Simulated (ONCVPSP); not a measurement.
# Plane-wave convergence, ONCV potential for Cr (Z = 24)

```
Element                 : Cr
Generator               : ONCVPSP 4.0.1
Type                    : optimised norm-conserving Vanderbilt (ONCV)
Functional              : PBEsol
Relativity              : scalar-relativistic
Frozen core             : [Ne]
Valence charge          : 14
Reference configuration : 3s2 3p6 3d5 4s1
Partial waves           : 3s+4s: rc 1.30 bohr, ncon 3, nbas 7, qcut 11.3 1/bohr, 2 projectors; 3p: rc 1.25 bohr, ncon 4, nbas 7, qcut 12.7 1/bohr, 2 projectors, debl 3.6 Ha; 3d: rc 1.55 bohr, ncon 5, nbas 9, qcut 8.1 1/bohr, 2 projectors, debl 1 Ha
Local potential         : polynomial inside 0.95 bohr (lpopt 5, dvloc0 0 Ha)
Core correction         : Teter function, fcfact 4.25, rcfact 1.2
```

Q: For each optimised wave give the share of its norm inside rc, the residual kinetic energy above qcut (Ha) and the cutoffs (Ha) for errors of 10, 1, 0.1 and 0.01 mHa per electron.

A:

```
         wave  norm inside rc  residual KE  10 mHa  1 mHa  0.1 mHa  0.01 mHa
           3s           0.878      7.7e-08    30.2   39.4     47.0      52.9
           4s           0.028      9.0e-09    18.0   30.8     40.4      48.0
           3p           0.795      4.8e-08    19.8   25.3     38.9      54.4
p projector 2           0.056      2.2e-08    17.4   23.4     40.0      57.0
           3d           0.640      2.0e-03    28.2   45.0    115.1     132.6
d projector 2           0.159      2.2e-03    28.6   35.4     79.0     129.7
```

The occupied waves need 45 Ha and 115 Ha for 1 and 0.1 mHa. 1 of 4 tests not solved or not reliable.

The ONCVPSP run behind this took 5 s (wall time) on one thread (processor not recorded).
